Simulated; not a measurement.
**Nudged elastic band run: BClF2H5NO**

The input (input.yaml):

```yaml
crystal:
  periodic: [false, false, false]
  atoms:
    - { symbol: B, position_ang: [-0.329841, -1.162299, 0.074936] }
    - { symbol: Cl, position_ang: [1.542001, -1.347938, 0.021153] }
    - { symbol: F, position_ang: [-0.96539, -2.229563, -0.474351] }
    - { symbol: F, position_ang: [-0.763278, -0.820444, 1.325677] }
    - { symbol: H, position_ang: [-0.132206, 0.929976, -0.397865] }
    - { symbol: "N", position_ang: [-0.622245, 0.124319, -0.854493] }
    - { symbol: H, position_ang: [1.582326, 0.923093, 0.680489] }
    - { symbol: O, position_ang: [0.984729, 1.69068, 0.729971] }
    - { symbol: H, position_ang: [-0.254971, -0.009723, -1.796926] }
    - { symbol: H, position_ang: [-1.625606, 0.309568, -0.911795] }
    - { symbol: H, position_ang: [0.58458, 1.59233, 1.603303] }
basis:
  gaussian: { orbitals: def2-SVP }
hamiltonian:
  xc: pbe0
neb:
  order_check: false
  images: 7
  f_tol: 0.05
  max_iterations: 60
  optimiser: fire
  climbing: immediate
  final_atoms:
    - { symbol: B, position_ang: [-0.93367317, -1.1797092, -0.15297276] }
    - { symbol: Cl, position_ang: [2.4916177, -0.93544655, 0.9512313] }
    - { symbol: F, position_ang: [-0.33867066, -2.22154816, -0.69791044] }
    - { symbol: F, position_ang: [-1.40080411, -1.27294929, 1.08198761] }
    - { symbol: H, position_ang: [0.33154378, 1.15727031, -0.11578151] }
    - { symbol: "N", position_ang: [-1.09518789, 0.03059006, -0.8752804] }
    - { symbol: H, position_ang: [1.99964151, 0.26796291, 0.68600306] }
    - { symbol: O, position_ang: [1.04111047, 1.62017432, 0.37195216] }
    - { symbol: H, position_ang: [-0.90945703, 0.03497601, -1.87157627] }
    - { symbol: H, position_ang: [-1.83377161, 0.66974162, -0.6053244] }
    - { symbol: H, position_ang: [0.64775002, 1.82893697, 1.22777065] }
  initial_path:
    images:
      - { positions_ang: [[-0.329841, -1.162299, 0.074936], [1.542001, -1.347938, 0.021153], [-0.96539, -2.229563, -0.474351], [-0.763278, -0.820444, 1.325677], [-0.132206, 0.929976, -0.397865], [-0.622245, 0.124319, -0.854493], [1.582326, 0.923093, 0.680489], [0.984729, 1.69068, 0.729971], [-0.254971, -0.009723, -1.796926], [-1.625606, 0.309568, -0.911795], [0.58458, 1.59233, 1.603303]] }
      - { positions_ang: [[-0.36111085, -1.19623986, 0.07869012], [1.57361282, -1.30583983, 0.1459286], [-0.88260971, -2.26003599, -0.52742371], [-0.84450747, -0.92735258, 1.30732453], [-0.07290023, 0.98005342, -0.35513907], [-0.64599361, 0.15400143, -0.84126501], [1.58768846, 0.83528461, 0.64668005], [0.99413943, 1.6922626, 0.66189243], [-0.30970923, 0.0196772, -1.79070901], [-1.64186373, 0.35708789, -0.86276245], [0.60335311, 1.65110011, 1.53688253]] }
      - { positions_ang: [[-0.3923807, -1.23018073, 0.08244424], [1.60522464, -1.26374167, 0.2707042], [-0.79982942, -2.29050898, -0.58049641], [-0.92573694, -1.03426117, 1.28897206], [-0.01359446, 1.03013084, -0.31241315], [-0.66974222, 0.18368387, -0.82803702], [1.59305093, 0.74747622, 0.61287111], [1.00354986, 1.69384521, 0.59381387], [-0.36444746, 0.04907741, -1.78449203], [-1.65812145, 0.40460778, -0.81372991], [0.62212623, 1.70987022, 1.47046205]] }
      - { positions_ang: [[-0.42365054, -1.26412159, 0.08619836], [1.63683646, -1.2216435, 0.3954798], [-0.71704913, -2.32098197, -0.63356912], [-1.00696642, -1.14116975, 1.27061958], [0.04571131, 1.08020825, -0.26968722], [-0.69349083, 0.2133663, -0.81480903], [1.59841339, 0.65966783, 0.57906216], [1.01296029, 1.69542781, 0.5257353], [-0.41918569, 0.07847761, -1.77827504], [-1.67437918, 0.45212767, -0.76469736], [0.64089934, 1.76864033, 1.40404158]] }
      - { positions_ang: [[-0.45492039, -1.29806245, 0.08995248], [1.66844828, -1.17954534, 0.52025539], [-0.63426884, -2.35145496, -0.68664182], [-1.08819589, -1.24807834, 1.25226711], [0.10501708, 1.13028567, -0.2269613], [-0.71723944, 0.24304874, -0.80158105], [1.60377586, 0.57185944, 0.54525321], [1.02237072, 1.69701041, 0.45765674], [-0.47392392, 0.10787781, -1.77205806], [-1.6906369, 0.49964756, -0.71566481], [0.65967245, 1.82741044, 1.3376211]] }
      - { positions_ang: [[-0.57460859, -1.26847414, 0.02922117], [1.87424063, -1.11852064, 0.62799937], [-0.5603693, -2.31897826, -0.68945897], [-1.16634795, -1.25429608, 1.20969724], [0.16164875, 1.13703183, -0.19916635], [-0.81172655, 0.18993407, -0.82000588], [1.70274227, 0.49588531, 0.58044067], [1.02705566, 1.67780139, 0.43623059], [-0.5828072, 0.08965236, -1.79693761], [-1.72642058, 0.54217108, -0.68807971], [0.65669184, 1.82779208, 1.31015849]] }
      - { positions_ang: [[-0.69429678, -1.23888583, -0.03151014], [2.08003299, -1.05749594, 0.73574335], [-0.48646975, -2.28650156, -0.69227613], [-1.2445, -1.26051382, 1.16712736], [0.21828043, 1.14377799, -0.1713714], [-0.90621367, 0.1368194, -0.83843072], [1.80170868, 0.41991118, 0.61562813], [1.0317406, 1.65859237, 0.41480445], [-0.69169047, 0.07142691, -1.82181717], [-1.76220426, 0.58469459, -0.66049461], [0.65371123, 1.82817371, 1.28269588]] }
      - { positions_ang: [[-0.81398498, -1.20929752, -0.09224145], [2.28582534, -0.99647124, 0.84348732], [-0.41257021, -2.25402486, -0.69509328], [-1.32265206, -1.26673155, 1.12455749], [0.27491211, 1.15052415, -0.14357645], [-1.00070078, 0.08370473, -0.85685556], [1.90067509, 0.34393705, 0.6508156], [1.03642553, 1.63938334, 0.3933783], [-0.80057375, 0.05320146, -1.84669672], [-1.79798793, 0.6272181, -0.63290951], [0.65073063, 1.82855534, 1.25523327]] }
      - { positions_ang: [[-0.93367317, -1.1797092, -0.15297276], [2.4916177, -0.93544655, 0.9512313], [-0.33867066, -2.22154816, -0.69791044], [-1.40080411, -1.27294929, 1.08198761], [0.33154378, 1.15727031, -0.11578151], [-1.09518789, 0.03059006, -0.8752804], [1.99964151, 0.26796291, 0.68600306], [1.04111047, 1.62017432, 0.37195216], [-0.90945703, 0.03497601, -1.87157627], [-1.83377161, 0.66974162, -0.6053244], [0.64775002, 1.82893697, 1.22777065]] }
```

Run as:

```bash
$ dft run input.yaml --threads 2 --pin off --max-ram 3072MiB --backend cpu --events-out ev --progress --plain --runs-dir out
```

Output, in part (warnings, iteration lines, the closing report on the highest movable image, with atoms numbered from 0):

```
NEB end point (image 0): max|allowed force component| = 2.470e-2 eV/Å (the criterion of neb.relax_end_points is 1.000e-2)
NEB end point (image 8): max|allowed force component| = 1.545e-2 eV/Å (the criterion of neb.relax_end_points is 1.000e-2)
NEB iter   1: max|band force component| = 4.753e0 eV/Å  barrier→ = 2.0966 eV  barrier← = 1.1289 eV  CI = image 5  Δτ_max = 0.0718 Å  (244 SCF iters)
NEB iter   2: max|band force component| = 2.177e0 eV/Å  barrier→ = 1.6176 eV  barrier← = 0.6499 eV  CI = image 5  Δτ_max = 0.0330 Å  (209 SCF iters)
NEB iter   3: max|band force component| = 1.581e0 eV/Å  barrier→ = 1.4245 eV  barrier← = 0.4568 eV  CI = image 5  Δτ_max = 0.0235 Å  (214 SCF iters)
NEB iter   4: max|band force component| = 9.810e-1 eV/Å  barrier→ = 1.3137 eV  barrier← = 0.3460 eV  CI = image 5  Δτ_max = 0.0163 Å  (217 SCF iters)
NEB iter   5: max|band force component| = 8.527e-1 eV/Å  barrier→ = 1.2484 eV  barrier← = 0.2807 eV  CI = image 5  Δτ_max = 0.0305 Å  (209 SCF iters)
NEB iter   6: max|band force component| = 5.712e-1 eV/Å  barrier→ = 1.1770 eV  barrier← = 0.2093 eV  CI = image 5  Δτ_max = 0.0391 Å  (214 SCF iters)
NEB iter   7: max|band force component| = 7.534e-1 eV/Å  barrier→ = 1.1566 eV  barrier← = 0.1889 eV  CI = image 5  Δτ_max = 0.0133 Å  (212 SCF iters)
NEB iter   8: max|band force component| = 3.952e-1 eV/Å  barrier→ = 1.1393 eV  barrier← = 0.1716 eV  CI = image 5  Δτ_max = 0.0062 Å  (200 SCF iters)
NEB iter   9: max|band force component| = 3.584e-1 eV/Å  barrier→ = 1.1338 eV  barrier← = 0.1661 eV  CI = image 5  Δτ_max = 0.0116 Å  (163 SCF iters)
NEB iter  10: max|band force component| = 2.928e-1 eV/Å  barrier→ = 1.1285 eV  barrier← = 0.1608 eV  CI = image 5  Δτ_max = 0.0156 Å  (188 SCF iters)
NEB iter  11: max|band force component| = 2.112e-1 eV/Å  barrier→ = 1.1255 eV  barrier← = 0.1578 eV  CI = image 5  Δτ_max = 0.0182 Å  (195 SCF iters)
NEB iter  12: max|band force component| = 1.659e-1 eV/Å  barrier→ = 1.1226 eV  barrier← = 0.1549 eV  CI = image 5  Δτ_max = 0.0193 Å  (193 SCF iters)
NEB iter  13: max|band force component| = 1.566e-1 eV/Å  barrier→ = 1.1195 eV  barrier← = 0.1518 eV  CI = image 5  Δτ_max = 0.0026 Å  (200 SCF iters)
NEB iter  14: max|band force component| = 1.403e-1 eV/Å  barrier→ = 1.1184 eV  barrier← = 0.1507 eV  CI = image 5  Δτ_max = 0.0024 Å  (163 SCF iters)
NEB iter  15: max|band force component| = 1.275e-1 eV/Å  barrier→ = 1.1176 eV  barrier← = 0.1499 eV  CI = image 5  Δτ_max = 0.0022 Å  (161 SCF iters)
NEB iter  16: max|band force component| = 1.213e-1 eV/Å  barrier→ = 1.1171 eV  barrier← = 0.1494 eV  CI = image 5  Δτ_max = 0.0043 Å  (160 SCF iters)
NEB iter  17: max|band force component| = 1.061e-1 eV/Å  barrier→ = 1.1161 eV  barrier← = 0.1484 eV  CI = image 5  Δτ_max = 0.0062 Å  (159 SCF iters)
NEB iter  18: max|band force component| = 9.500e-2 eV/Å  barrier→ = 1.1150 eV  barrier← = 0.1473 eV  CI = image 5  Δτ_max = 0.0078 Å  (162 SCF iters)
NEB iter  19: max|band force component| = 8.741e-2 eV/Å  barrier→ = 1.1139 eV  barrier← = 0.1462 eV  CI = image 5  Δτ_max = 0.0093 Å  (161 SCF iters)
NEB iter  20: max|band force component| = 8.284e-2 eV/Å  barrier→ = 1.1127 eV  barrier← = 0.1450 eV  CI = image 5  Δτ_max = 0.0108 Å  (162 SCF iters)
NEB iter  21: max|band force component| = 7.419e-2 eV/Å  barrier→ = 1.1115 eV  barrier← = 0.1438 eV  CI = image 5  Δτ_max = 0.0136 Å  (163 SCF iters)
NEB iter  22: max|band force component| = 6.500e-2 eV/Å  barrier→ = 1.1103 eV  barrier← = 0.1426 eV  CI = image 5  Δτ_max = 0.0168 Å  (171 SCF iters)
NEB iter  23: max|band force component| = 1.074e-1 eV/Å  barrier→ = 1.1094 eV  barrier← = 0.1417 eV  CI = image 5  Δτ_max = 0.0033 Å  (172 SCF iters)
NEB iter  24: max|band force component| = 1.392e-1 eV/Å  barrier→ = 1.1093 eV  barrier← = 0.1416 eV  CI = image 5  Δτ_max = 0.0011 Å  (163 SCF iters)
NEB iter  25: max|band force component| = 5.581e-2 eV/Å  barrier→ = 1.1092 eV  barrier← = 0.1415 eV  CI = image 5  Δτ_max = 0.0014 Å  (145 SCF iters)
NEB iter  26: max|band force component| = 6.794e-2 eV/Å  barrier→ = 1.1092 eV  barrier← = 0.1415 eV  CI = image 5  Δτ_max = 0.0001 Å  (143 SCF iters)
NEB iter  27: max|band force component| = 5.873e-2 eV/Å  barrier→ = 1.1092 eV  barrier← = 0.1415 eV  CI = image 5  Δτ_max = 0.0003 Å  (124 SCF iters)
NEB iter  28: max|band force component| = 5.757e-2 eV/Å  barrier→ = 1.1092 eV  barrier← = 0.1415 eV  CI = image 5  Δτ_max = 0.0003 Å  (132 SCF iters)
NEB iter  29: max|band force component| = 5.645e-2 eV/Å  barrier→ = 1.1092 eV  barrier← = 0.1415 eV  CI = image 5  Δτ_max = 0.0004 Å  (131 SCF iters)
NEB iter  30: max|band force component| = 5.523e-2 eV/Å  barrier→ = 1.1092 eV  barrier← = 0.1415 eV  CI = image 5  Δτ_max = 0.0005 Å  (130 SCF iters)
NEB iter  31: max|band force component| = 5.412e-2 eV/Å  barrier→ = 1.1091 eV  barrier← = 0.1414 eV  CI = image 5  Δτ_max = 0.0001 Å  (132 SCF iters)
NEB iter  32: max|band force component| = 5.423e-2 eV/Å  barrier→ = 1.1091 eV  barrier← = 0.1414 eV  CI = image 5  Δτ_max = 0.0002 Å  (122 SCF iters)
NEB iter  33: max|band force component| = 5.441e-2 eV/Å  barrier→ = 1.1091 eV  barrier← = 0.1414 eV  CI = image 5  Δτ_max = 0.0003 Å  (124 SCF iters)
NEB iter  34: max|band force component| = 5.462e-2 eV/Å  barrier→ = 1.1091 eV  barrier← = 0.1414 eV  CI = image 5  Δτ_max = 0.0004 Å  (132 SCF iters)
NEB iter  35: max|band force component| = 5.478e-2 eV/Å  barrier→ = 1.1091 eV  barrier← = 0.1414 eV  CI = image 5  Δτ_max = 0.0005 Å  (130 SCF iters)
NEB iter  36: max|band force component| = 5.480e-2 eV/Å  barrier→ = 1.1091 eV  barrier← = 0.1414 eV  CI = image 5  Δτ_max = 0.0006 Å  (129 SCF iters)
NEB iter  37: max|band force component| = 5.463e-2 eV/Å  barrier→ = 1.1091 eV  barrier← = 0.1414 eV  CI = image 5  Δτ_max = 0.0007 Å  (129 SCF iters)
NEB iter  38: max|band force component| = 5.416e-2 eV/Å  barrier→ = 1.1091 eV  barrier← = 0.1414 eV  CI = image 5  Δτ_max = 0.0009 Å  (127 SCF iters)
NEB iter  39: max|band force component| = 5.334e-2 eV/Å  barrier→ = 1.1090 eV  barrier← = 0.1413 eV  CI = image 5  Δτ_max = 0.0012 Å  (130 SCF iters)
NEB iter  40: max|band force component| = 5.219e-2 eV/Å  barrier→ = 1.1090 eV  barrier← = 0.1413 eV  CI = image 5  Δτ_max = 0.0015 Å  (132 SCF iters)
NEB iter  41: max|band force component| = 5.086e-2 eV/Å  barrier→ = 1.1090 eV  barrier← = 0.1413 eV  CI = image 5  Δτ_max = 0.0019 Å  (136 SCF iters)
NEB iter  42: max|band force component| = 4.964e-2 eV/Å  barrier→ = 1.1089 eV  barrier← = 0.1412 eV  CI = image 5  Δτ_max = 0.0000 Å  (327 SCF iters)
Total energy: -22230.66446616 eV, -816.9618506459 hartree
Atom 0 at    -0.624304    -1.173186    -0.044631 Å, force    -0.003988    -0.004176    -0.006257 eV/Å
Atom 1 at     1.765452    -1.017975     0.585589 Å, force     0.004340    -0.004199    -0.001776 eV/Å
Atom 2 at    -0.490742    -2.312299    -0.714369 Å, force    -0.002344    -0.004069    -0.003779 eV/Å
Atom 3 at    -1.144510    -1.206112     1.181696 Å, force    -0.000919    -0.004520    -0.003006 eV/Å
Atom 4 at     0.265182     1.200790    -0.102363 Å, force     0.012262     0.020293     0.004254 eV/Å
Atom 5 at    -0.769668     0.100782    -0.769987 Å, force    -0.008464    -0.006577    -0.002579 eV/Å
Atom 6 at     1.577973     0.427895     0.564188 Å, force     0.002017    -0.015060     0.011170 eV/Å
Atom 7 at     1.037467     1.622194     0.415903 Å, force     0.005332     0.014728     0.010497 eV/Å
Atom 8 at    -0.594125     0.016207    -1.768877 Å, force    -0.010360    -0.009272    -0.007423 eV/Å
Atom 9 at    -1.696056     0.502677    -0.631486 Å, force    -0.002246    -0.007780     0.001721 eV/Å
Atom 10 at     0.673431     1.839025     1.284437 Å, force     0.004371     0.020632    -0.002822 eV/Å
Dipole moment:    -0.529037     0.847711    -0.189584 e Å
```

The run converged. Another band between the same ends (7 images) ends at a top of the same energy, where a vibrational analysis finds 1 clearly imaginary mode. The orbitals stay closed-shell, which can raise the energy where a bond breaks towards radicals; this wasn't checked here.

Final band (atoms are numbered from 1 in the order of the input):

```
image  path coordinate (Å)  energy (kcal/mol)  B1–Cl2 (Å)  H5–N6 (Å)  H7–O8 (Å)
    0                 0.00                0.0        1.88       1.05       0.97
    1                 0.39                0.2        1.88       1.05       0.98
    2                 0.78                1.0        1.89       1.05       0.98
    3                 1.18                4.1        1.93       1.09       0.99
    4                 1.57               19.3        2.16       1.35       1.08
    5                 1.96               25.6        2.48       1.65       1.32
    6                 2.38               23.7        2.88       1.82       1.55
    7                 2.79               22.6        3.25       1.91       1.64
    8                 3.19               22.3        3.61       1.97       1.69
```

Time of the run: 8.7 min on 2 threads of AMD EPYC 9R14 (Zen 4), on a shared host, peak memory 0.3 GiB.
